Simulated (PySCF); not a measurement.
An excited-state job on `C[B@@H-](C#N)[NH2+]C(C)=S`.

Method: TDDFT CAM-B3LYP/def2-SVPD, vertical, gas phase, core orbitals frozen in the response (PySCF 2.14.0, density-fitted response routines). Geometry: GFN2-xTB. The command runs a driver script over a list of jobs; the input below is this job's line of settings and its coordinates in Å.

Command:
```bash
OMP_NUM_THREADS=1 python probes_run.py task.json out
```

Input:
```
{"job": {"kind": "uv", "xc": "CAM-B3LYP", "basis": "def2-SVPD", "nstates": 8, "ntriplets": 3}, "charge": 0, "multiplicity": 1}
C     -1.521487    -1.272850     0.299182
B     -1.302147     0.174580    -0.371836
C     -1.207606     1.326904     0.652844
N     -1.127350     2.192107     1.406620
N      0.277821     0.158482    -1.143477
C      1.341739    -0.313081    -0.342648
C      1.899593     0.657249     0.626530
S      1.839182    -1.848191    -0.506277
H     -0.850013    -1.465495     1.135039
H     -1.389252    -2.081996    -0.418240
H     -2.535073    -1.359476     0.685036
H     -2.020322     0.435753    -1.283194
H      0.378128     1.127869    -1.435105
H      0.112519    -0.460782    -1.934196
H      2.686185     0.195761     1.216313
H      2.302852     1.531655     0.112823
H      1.108232     1.013542     1.290677
```

Output:
```
coarse grid: 14760 points
cycle   1  E = -689.7014492370  dE =  1.051e+00  |g| = 6.566e-01  |ddm| = 6.769e+00
cycle   2  E = -689.5562772748  dE =  1.452e-01  |g| = 1.076e+00  |ddm| = 2.828e+00
cycle   3  E = -689.8312846783  dE = -2.750e-01  |g| = 1.081e-01  |ddm| = 1.793e+00
cycle   4  E = -689.8336094954  dE = -2.325e-03  |g| = 6.182e-02  |ddm| = 3.036e-01
cycle   5  E = -689.8344003775  dE = -7.909e-04  |g| = 2.409e-02  |ddm| = 1.000e-01
cycle   6  E = -689.8345313239  dE = -1.309e-04  |g| = 4.750e-03  |ddm| = 4.362e-02
cycle   7  E = -689.8345396226  dE = -8.299e-06  |g| = 1.853e-03  |ddm| = 1.295e-02
final grid: 138120 points
cycle   8  E = -689.9206310355  dE = -4.708e-05  |g| = 4.689e-03  |ddm| = 1.228e-01
cycle   9  E = -689.9206289674  dE =  2.068e-06  |g| = 5.613e-03  |ddm| = 2.070e-02
cycle  10  E = -689.9206368349  dE = -7.868e-06  |g| = 8.915e-04  |ddm| = 9.094e-03
cycle  11  E = -689.9206370357  dE = -2.008e-07  |g| = 3.191e-04  |ddm| = 1.835e-03
cycle  12  E = -689.9206370583  dE = -2.256e-08  |g| = 1.534e-04  |ddm| = 7.348e-04
cycle  13  E = -689.9206370634  dE = -5.190e-09  |g| = 4.125e-05  |ddm| = 1.978e-04
cycle  14  E = -689.9206370640  dE = -5.984e-10  |g| = 1.335e-05  |ddm| = 1.103e-04
converged SCF energy = -689.9206370640

Static polarisability (au): isotropic 95.726, principal 77.316 92.453 117.410

Singlet excitations
state   eV       nm        f      main configurations
  1   2.8442    435.9   0.00009   H->L 0.98
  2   5.4653    226.9   0.24059   H-2->L 0.56, H-1->L 0.36
  3   5.5595    223.0   0.00409   H-1->L 0.57, H-2->L 0.39
  4   6.3906    194.0   0.05075   H-3->L 0.46, H->L+1 0.41
  5   6.4290    192.9   0.03367   H-3->L 0.43, H->L+1 0.42
  6   6.8382    181.3   0.00872   H-4->L 0.56, H-8->L 0.35
  7   6.9288    178.9   0.00687   H-1->L+1 0.24, H-1->L+3 0.12, H-5->L 0.10
  8   7.0939    174.8   0.00963   H->L+5 0.43, H->L+3 0.24, H->L+4 0.12

Triplet excitations (Tamm-Dancoff, eV): 2.4045 3.1528 5.4901
```

The SCF starts on a coarse grid where the log names one; the energy can jump when the final grid takes over, and dE then counts from the start density on the new grid. H and L stand for HOMO and LUMO; the number after each pair is its weight.

Q: Give S1 in cm⁻¹ and kJ/mol.

A: 2.8442 eV × 8065.54 = 22940 cm⁻¹; × 96.485 = 274.4 kJ/mol.

Q: Which computed singlet has the largest oscillator strength, and what do all of them sum to?

A: State 2 at 5.47 eV (227 nm), f = 0.241; the 8 states sum to 0.354.

In short: HOMO -8.82 eV, LUMO -1.72 eV; lowest singlet 2.84 eV; lowest triplet 2.40 eV (Tamm–Dancoff); mean polarisability 95.7 au.

Q: How long does this job take on one thread, Arm Neoverse N1 (aarch64), shared host with 64 logical CPUs at a one-minute load of 60? And the peak memory of the process?

A: About 2.1 min, with 1.0 GiB resident at the peak, the Python interpreter and its libraries included.

One conformer stands for the species.
Labels such as C1 count atoms from 1, the log's own numbers from 0.
